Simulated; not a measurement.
Species: Cs+. Configuration: [Xe]. Calculated with a radial shooting solver on a logarithmic mesh with Libxc functionals: non-relativistic Kohn-Sham, SCAN, spin-polarised, spherical densities, point nucleus; meta-GGA in the generalised Kohn-Sham scheme; relativity is left out, which matters for an element this heavy.

Normalised radial functions P(r) = r R(r), r in bohr:

```
   r/bohr * 5s, o 5p (the largest magnitude, 0.87, reaches the edge; | marks zero, & curves that meet)
 0.001052                             o*
 0.001392                             o*
 0.001841                             o*
 0.002456                             o*
  0.00325                             o *
 0.004334                             o *
 0.005735                             o  *
 0.007588                             o  *
  0.01012                             |o  *
  0.01339                             |o  *
  0.01772                             | o *
  0.02363                             |  &
  0.03127                             |*  o
  0.04137                            *|    o
  0.05518                         *   |    o
  0.07301                       *     |    o
  0.09737                        *    |  o
   0.1288                            &|
   0.1705                       o     |    *
   0.2274                     o       |        *
   0.3008                         o   |     *
    0.398                        *    |   o
   0.5309               *             |           o
   0.7024                   *         |         o
   0.9294                            o|    *
     1.24             o               |                    *
     1.64     o                       |                          *
    2.188      o                      |                    *
    2.894              o              |          *
     3.83                      o      |   *
    5.108                           o |*
    6.758                             &
```

5s: eigenvalue -30.699 eV, 4 radial nodes at r = 0.0354, 0.136, 0.356, 0.861 bohr, <r> = 1.82 bohr, 90 % of the charge inside 2.64 bohr. 5p: eigenvalue -19.062 eV, 3 radial nodes at r = 0.118, 0.350, 0.906 bohr, <r> = 2.08 bohr, 90 % of the charge inside 3.06 bohr.

Cost: the run behind this took 0.26 s (wall time) on one thread (processor not recorded).
